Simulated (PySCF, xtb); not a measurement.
B(F)2(Cl)(OH2) (BClF₂H₂O), SMILES FB(Cl)F.O (of its parts, which are bonded in the computed structure), neutral, multiplicity 1.

Harmonic wavenumbers (cm⁻¹) from GFN2-xTB (xtb) at its own minimum, in rising order: 58, 199, 244, 285, 320, 354, 465, 565, 650, 689, 1028, 1174, 1415, 3485, 3491.

What does B3LYP-D3(BJ)/def2-SVP (PySCF) give at its own minimum? (The exact figures need the calculation; the answer reports its results.)

88, 232, 271, 298, 350, 403, 547, 585, 729, 735, 1144, 1321, 1593, 3736, 3832. Paired by order, the mean absolute difference is 96 cm⁻¹ and the zero-point energies are 20.6 and 22.7 kcal/mol.
